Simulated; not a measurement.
Reactions of `[SiH3][SiH2]CS`.

Computed with an electronic-structure code on PBE0-D4/def2-TZVP structures; ΔE is electronic, products minus reactants. CCSD(T)/CBS is the MP2 limit (def2-TZVPP, def2-QZVPP) plus CCSD(T) − MP2 in def2-TZVPP, frozen cores. This one scheme is used for every species. Functionals use def2-TZVPP. Triplets are unrestricted, without spin–orbit coupling. For Ge, Se outer-core shells are correlated without core-valence functions, which leaves a few kJ/mol of doubt a bond. Scalar relativity is left out up to krypton. Each species was taken in one conformer, which may not be the lowest.

```
                                                                 reaction  HF/CBS(def2) (kJ/mol)  PBE-D4 (kJ/mol)  CCSD(T)/CBS(def2) (kJ/mol)
`[SiH3][SiH2]CS` + `[NH2][AlH][OH]` → `[NH2][AlH][O][SiH2][SiH3]` + CH₃SH                   -138              -98                        -109
                   `[SiH3][SiH2]CS` → `[CH2]` (triplet) + `[SiH3][SiH2]S`                    209              370                         362
                 `[SiH3][SiH2]CS` + `C=C=C` → `C=C=C[SiH2][SiH3]` + CH₃SH                    -24              -18                         -17
                         `[SiH3][SiH2]CS` + H₂Se → `SC[SiH2][SeH]` + SiH₄                    -68              -50                         -63
        `[SiH3][SiH2]CS` + `[SH][GeH3]` → `[SiH3][SiH2][S][GeH3]` + CH₃SH                    -69              -70                         -71
```

Largest T1 diagnostic: 0.013, for `C=C=C[SiH2][SiH3]`.

Wall-clock times of runs on species here (3 to 13 atoms): PBE-D4/def2-TZVPP single point (13 runs), 0.4 to 3.5 s each; MP2/def2-QZVPP single point (7 runs), 7.5 to 35 s each. They ran on 2 to 4 threads of various AMD EPYC, Arm Neoverse and Intel Xeon processors (where recorded). Some hosts were shared, and the program was a development build.
